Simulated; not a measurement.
Pa2+, 89 electrons, occupied as [Rn] 6d1 7s2 (not the ground configuration).

All-electron calculation, Dirac Kohn-Sham, PBE, spin-unpolarised, spherical densities, point nucleus; open shells are shared between the two j in proportion to 2j + 1. Program: a radial shooting solver on a logarithmic mesh with Libxc functionals.

Energy parts (hartree):
part                       energy
total                 -27301.0653
kinetic                33310.2357
electron-nucleus      -70262.6705
Hartree                10119.4625
exchange-correlation    -468.0930

Orbitals (lengths in bohr, moments of r in powers of bohr; r(max) is where P^2 peaks):
orbital  occ.  eigenvalue (hartree)       <r^4>    r(max)
1s1/2       2             -4146.040   2.070e-07  0.008271
2s1/2       2             -771.8370  0.00002828   0.04933
2p1/2       2             -743.8196  0.00001625   0.03532
2p3/2       4             -610.5129  0.00003017   0.04413
3s1/2       2             -194.8106    0.001007    0.1392
3p1/2       2             -182.1265   0.0008570    0.1290
3p3/2       4             -151.5005    0.001346    0.1465
3d3/2       4             -131.4190   0.0008548    0.1128
3d5/2       6             -125.1740   0.0009732    0.1174
4s1/2       2             -49.98947     0.02059    0.3101
4p1/2       2             -44.30317     0.02106    0.3062
4p3/2       4             -36.36284     0.03182    0.3403
4d3/2       4             -27.30762     0.03370    0.3284
4d5/2       6             -25.84385     0.03780    0.3382
4f5/2       6             -13.95880     0.04141    0.2887
4f7/2       8             -13.58134     0.04381    0.2930
5s1/2       2             -11.75273      0.3785    0.6470
5p1/2       2              -9.56752      0.4580    0.6669
5p3/2       4              -7.71154      0.6940    0.7382
5d3/2       4              -4.51179       1.184    0.8004
5d5/2       6              -4.23473       1.337    0.8238
6s1/2       2              -2.48538       8.188     1.366
6p1/2       2              -1.82729       12.56     1.482
6p3/2       4              -1.48401       19.95     1.655
6d3/2     0.4              -0.70172       71.93     2.112
6d5/2     0.6              -0.66884       82.31     2.186
7s1/2       2              -0.64599       208.5     3.064

The highest occupied level is 7s1/2 at -17.578 eV. Summed over all electrons, <r^2> = 76.46 bohr^2, which gives a Langevin (diamagnetic) susceptibility term of -60.6 x 10^-6 cm^3/mol. The density falls to 0.001 e/bohr^3 at r = 4.75 bohr.

The run behind this took 0.29 s of wall time on one thread (processor not recorded).
